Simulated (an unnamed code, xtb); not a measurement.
Ranking isomers of C3H2NNa

6 gas-phase structures of C3H2NNa, found in a search over its isomers (lower ones may exist). Each was relaxed with GFN2-xTB:

A. a singlet given by its coordinates
B. `N#C/C=[CH]/[Na]`, a singlet
C. `[H]/N=C/C#[C][Na]`, a singlet
D. `C=NC#[C][Na]`, a singlet
E. a singlet given by its coordinates
F. `[H]/N=C\C#[C][Na]`, a singlet

A (Å):

```xyz
7

C     2.1344   -1.7845   -0.1665
C     1.0519   -1.1685   -0.6290
C     0.0473   -1.7708   -1.3527
N    -0.9475   -1.8953   -1.9491
Na   -0.6919    0.3316   -1.2007
H     2.3363   -2.8444   -0.3245
H     2.8897   -1.2530    0.3931
```

Close contacts (Å): C1–C2 1.33, C2–C3 1.38, C2–Na5 2.37, C3–N4 1.17, C3–Na5 2.23, N4–Na5 2.36, C1–H6 1.09, C1–H7 1.08.

E (Å):

```tsv
atom	x (Å)	y (Å)	z (Å)
C	0.6636	-0.8606	0.2242
C	1.5388	-1.6930	-0.4659
C	1.1856	-2.0595	-1.7144
N	-0.1730	-0.1789	0.6345
Na	-0.8116	-0.8699	-1.6786
H	2.4564	-1.9960	0.0478
H	1.9447	-2.7122	-2.1645
```

Close contacts (Å): C1–C2 1.39, C1–N4 1.15, C1–Na5 2.41, C2–C3 1.35, C3–Na5 2.32, N4–Na5 2.50, C2–H6 1.09, C3–H7 1.10.

Which do you expect lowest at r2SCAN-D4/def2-SVP, and how would the others follow?

Calculated order at r2SCAN-D4/def2-SVP: A (0.0), E (2.5), B (11.6), F (25.1), C (27.6), D (33.7) kcal/mol.

Energies above the lowest of each column, in kcal/mol; the last columns are at PBE0-D3(BJ)/def2-SVP geometries and were run for some of them only (a dash: not run or not comparable):

| structure | GFN2-xTB | HF/STO-3G | r2SCAN-D4/def2-SVP | PBE0-D3(BJ)/def2-SVP | CCSD(T)/def2-SVP + ΔMP2/def2-TZVPP |
| --- | --- | --- | --- | --- | --- |
| A | 0.0 | 10.0 | 0.0 | 0.0 | 0.0 |
| E | 1.7 | 0.0 | 2.5 | 0.4 | 0.2 |
| B | 11.1 | 6.9 | 11.6 | 9.2 | 8.2 |
| F | 16.8 | 32.8 | 25.1 | – | – |
| C | 18.5 | 36.7 | 27.6 | – | – |
| D | 15.8 | 41.7 | 33.7 | – | – |

CCSD(T)/def2-SVP + ΔMP2/def2-TZVPP has A and E within 1 kcal/mol of each other at the bottom, and every level picks one of them. Some further structures that were screened fall inside this span and aren't listed. Frequencies (PBE0-D3(BJ)/def2-SVP) were run for A, B, E alone. ΔMP2 is the change of the MP2 energy from the smaller to the larger basis.

Over these structures GFN2-xTB departs from r2SCAN-D4/def2-SVP by 5.7 kcal/mol on average once a common shift is removed. The r2SCAN-D4/def2-SVP energy: about 1.2 s on a shared host (unnamed code).

Hardware used for the timed runs behind this: one thread of Intel Xeon 6975P-C (Granite Rapids). The machines were shared with other jobs. The unnamed code was a development build.
